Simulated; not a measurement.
Values are calculated unless marked as measured or tabulated.
The europium ion Eu33+, configuration [Ar] 3d10 5s2 (not the ground configuration). Code: a radial shooting solver on a logarithmic mesh with Libxc functionals. Model: Dirac Kohn-Sham, LDA (Slater exchange, Perdew-Wang correlation), spin-unpolarised, spherical densities, point nucleus.

Unscreened Slater integrals over Kohn-Sham orbitals (eV). Large and small components are both included. Empty in this configuration: 4s1/2.

integral,value
"F0(5s1/2,5s1/2)",29.205
"F0(5s1/2,3d5/2)",39.540
"G2(5s1/2,3d5/2)",2.0871
"F0(5s1/2,3d3/2)",39.620
"G2(5s1/2,3d3/2)",2.0808
"F0(5s1/2,3p3/2)",39.061
"G1(5s1/2,3p3/2)",2.1003
"F0(5s1/2,4s1/2)",34.677
"G0(5s1/2,4s1/2)",2.7362
"F0(3d5/2,3d5/2)",111.69
"F2(3d5/2,3d5/2)",56.977
"F4(3d5/2,3d5/2)",36.667
"F0(3d5/2,3d3/2)",112.64
"F2(3d5/2,3d3/2)",57.290
"G2(3d5/2,3d3/2)",56.601
"G4(3d5/2,3d3/2)",36.415
"F0(3d5/2,3p3/2)",104.04
"F2(3d5/2,3p3/2)",49.998
"G1(3d5/2,3p3/2)",54.303
"G3(3d5/2,3p3/2)",35.905
"F0(3d5/2,4s1/2)",61.995
"G2(3d5/2,4s1/2)",5.9060
"F0(3d3/2,3d3/2)",113.61
"F2(3d3/2,3d3/2)",57.641
"F0(3d3/2,3p3/2)",104.78
"F2(3d3/2,3p3/2)",49.916
"G1(3d3/2,3p3/2)",53.664
"G3(3d3/2,3p3/2)",35.482
"F0(3d3/2,4s1/2)",62.185
"G2(3d3/2,4s1/2)",5.8539
"F0(3p3/2,3p3/2)",99.492
"F2(3p3/2,3p3/2)",49.916
"F0(3p3/2,4s1/2)",60.843
"G1(3p3/2,4s1/2)",6.2045
"F0(4s1/2,4s1/2)",49.369

The run behind this took 0.12 s of wall time on one thread (processor not recorded).
